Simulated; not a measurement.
Consider the redistribution: `OC[SiH2]P` + `CO[SiH](N)F` → `CO[SiH2]P` + `N[SiH](F)CO`.

Computed with an electronic-structure code on PBE0-D4/def2-TZVP structures; ΔE is electronic, products minus reactants. CBS: MP2 limit from def2 TZ/QZ plus the TZ coupled-cluster correction, frozen cores. Functionals use def2-TZVPP. One conformer a species, not always the lowest.

`OC[SiH2]P`:

```xyz
11

O    -0.618   -0.523   -1.695
C    -0.844   -0.900   -0.347
Si    0.576   -0.412    0.811
P     1.107    1.778    0.664
H    -0.466    0.426   -1.720
H    -1.793   -0.498    0.035
H    -0.945   -1.989   -0.343
H     0.190   -0.687    2.223
H     1.810   -1.173    0.483
H     1.229    1.762   -0.753
H    -0.246    2.217    0.639
```

`CO[SiH](N)F`:

Z-matrix (Å, degrees):
```
C
O 1 1.411
H 1 1.091 2 108.1
H 1 1.094 2 111.6 3 -119.6
H 1 1.095 2 111.1 3 118.9
Si 2 1.626 1 125.0 3 170.1
F 6 1.604 2 106.8 1 -41.8
N 6 1.685 2 106.6 1 -164.8
H 6 1.478 2 114.6 1 73.5
H 8 1.005 6 122.1 2 -160.8
H 8 1.006 6 122.4 2 38.9
```

`CO[SiH2]P`:

```xyz
11

C     1.745   -0.601    0.387
O     1.047    0.083   -0.629
Si   -0.391    0.834   -0.377
P    -1.963   -0.654    0.266
H     1.152   -1.427    0.798
H     2.659   -1.011   -0.045
H     2.018    0.072    1.207
H    -0.704    1.523   -1.650
H    -0.286    1.824    0.734
H    -2.327   -1.007   -1.060
H    -2.950    0.363    0.369
```

`N[SiH](F)CO`:

```xyz
11

N     1.721   -0.102   -0.022
Si    0.355    0.691    0.585
F     0.089    0.447    2.151
C    -1.122    0.028   -0.368
O    -0.927   -1.369   -0.555
H     2.662    0.133    0.244
H     1.630   -1.061   -0.319
H     0.507    2.159    0.456
H    -1.190    0.559   -1.328
H    -2.046    0.239    0.188
H    -1.679   -1.725   -1.033
```

```csv
species,PBE0-D4 energy (Eh)
`OC[SiH2]P`,-748.06796
`CO[SiH](N)F`,-560.89400
`CO[SiH2]P`,-748.10495
`N[SiH](F)CO`,-560.84900
```

(1) Work out ΔE.

Largest T1 diagnostic among the species: 0.013.

Answers

(1) ΔE = (-748.10495) + (-560.84900) − (-748.06796) − (-560.89400) = 0.00801 Eh = +21.0 kJ/mol. CCSD(T)/CBS gives +19.9 kJ/mol.

Wall times of runs on species here (11 atoms): PBE0-D4/def2-TZVPP single point (4 runs), 1.3 to 2.7 s each; PBE0-D4/def2-TZVP relaxation (4 runs), 14 to 30 s each; CCSD(T)/def2-TZVPP single point (4 runs), 45 to 66 s each; PBE0-D4/def2-TZVP vibrational analysis (3 runs), 67 to 87 s each. They ran on 4 threads of various AMD EPYC and Intel Xeon processors (where recorded). Some hosts were shared with other jobs. The program was a development build.
